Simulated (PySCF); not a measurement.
Bk⁶⁶⁺ (berkelium, charge +66) across methods

[Ar] 3d10 4s2 4p1, 2P determinant. Computed with PySCF 2.14 in an uncontracted even-tempered set (17 s from 11 bohr⁻², ratio 2.5; 14 p from 14 bohr⁻², ratio 2.5; 7 d from 25 bohr⁻², ratio 2.5; 4 f from 65 bohr⁻², ratio 2.7; 4 g from 97 bohr⁻², ratio 2.7), with the spin-free X2C one-electron Hamiltonian (Gaussian nucleus). The B2PLYP total includes its PT2 part (frozen core); its orbital energies are those of the SCF part.

```csv
method,E (hartree),mean ε 4s α (eV),mean ε 4s β (eV),mean ε 4p α (eV),Σ⟨r²⟩ (bohr²),⟨S²⟩
LDA,-28169.40,-5155.4,-5148.4,-4693.1,0.6344,0.750
r2SCAN,-28187.67,-5156.7,-5146.0,-4695.5,0.6344,0.750
PBE,-28188.62,-5155.9,-5148.7,-4693.3,0.6341,0.750
r2SCANh,-28187.39,-5160.8,-5149.2,-4699.2,0.6344,0.750
B2PLYP,-28187.28,-5177.7,-5163.9,-4713.7,0.6342,0.750
UHF,-28183.08612,-5195.6,-5176.3,-4730.5,0.6344,0.750
PBE0,-28187.67,-5166.2,-5156.0,-4702.9,0.6341,0.750
```

Spin-orbit coupling, absent here, splits the open shell strongly.
